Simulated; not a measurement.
Two isomers of C3H8OSi: A = `C[Si]1(C)CO1`, B = `C[SiH2]CC=O`.

Calculated with an electronic-structure code (gas phase, PBE0-D4/def2-TZVP geometries, no zero-point term in ΔE). CCSD(T)/CBS adds triple-zeta CCSD(T) − MP2 to the extrapolated MP2 energy (def2 sets, frozen cores). Functionals use def2-TZVPP. Each species was taken in one conformer, which may not be the lowest.

**Question.** Which isomer does CCSD(T)/CBS put lower? Give the gap. (Estimate.)

**Answer.** The program gave: A, by 9.4 kcal/mol.

**Question.** Give E(B) − E(A) in kcal/mol with LDA (SPW92), MP2/def2-TZVPP, HF/def2-TZVPP, r2SCAN-D4, ωB97M-V, CCSD(T)/def2-SVP, PBE0-D4. (Best estimate.)

**Answer.** The calculation gave: LDA (SPW92) 12.9, MP2/def2-TZVPP 10.3, HF/def2-TZVPP 1.1, r2SCAN-D4 10.9, ωB97M-V 9.4, CCSD(T)/def2-SVP -4.7, PBE0-D4 10.0. The order is the other way round with CCSD(T)/def2-SVP.

**Question.** Does the order hold for the free energy at 298.15 K (harmonic terms from PBE0-D4)? (An estimate is asked.)

**Answer.** The program gave: Yes: G(B) − G(A) = +5.6 kcal/mol, for one conformer each. Modes under 60 cm⁻¹, often nearly free rotors, make the harmonic entropy too high.

Largest T1 diagnostic: 0.013.

In def2-TZVPP, CCSD(T) changes the Hartree–Fock value by +6.8 kcal/mol (the triples alone add +0.3 kcal/mol) and MP2 changes it by +9.3 kcal/mol. At CCSD(T), def2-SVP lies −14.2 kcal/mol from the extrapolated value and def2-TZVPP −1.6 kcal/mol.

Wall-clock times of runs on species here (13 atoms): PBE0-D4/def2-TZVPP single point (2 runs), 3.4 to 5.5 s each; CCSD(T)/def2-SVP single point (2 runs), 7 to 11 s each; PBE0-D4/def2-TZVP relaxation (2 runs), 31 to 59 s each; CCSD(T)/def2-TZVPP single point (2 runs), 3.9 to 5.8 min each. They ran on 4 threads of Arm Neoverse N1 or Arm Neoverse V1. The hosts were shared with other jobs. The program was a development build.
